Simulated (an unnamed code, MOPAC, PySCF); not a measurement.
Singlet and triplet states: B-XY, Y = hydroxy. Gas-phase values, no solvent. Strings in code marks are SMILES.

Quantity: adiabatic spin-state energy, in kcal/mol. Semi-empirical values (MOPAC) are differences of heats of formation. Levels without diffuse functions put anions too high. These triplet anions may lie above the neutral radical plus a free electron; the energy of such an unbound state depends strongly on the diffuse functions, so the gaps hold only for the stated basis sets.

Level 1: SC-NEVPT2@CASSCF(2e,2o)/aug-cc-pVTZ // B3LYP-D3(BJ)/def2-TZVPD (unnamed code)
Level 2: BLYP/aug-cc-pVTZ // B3LYP-D3(BJ)/def2-TZVPD (unnamed code)
Level 3: PBE-D3(BJ)/def2-TZVPD // B3LYP-D3(BJ)/def2-TZVPD (PySCF)
Level 4: AM1 // B3LYP-D3(BJ)/def2-TZVPD (MOPAC)

```csv
species,level 2,level 3,level 4
`[BH-]O`: multiplicity 3 minus multiplicity 1,13.3,16.7,70.9
`O[B-]O`: multiplicity 3 minus multiplicity 1,23.6,29.0,78.7
```

Task: What does level 1 give for each?

Result: 
- `[BH-]O`: multiplicity 3 minus multiplicity 1: 11.9
- `O[B-]O`: multiplicity 3 minus multiplicity 1: 21.2
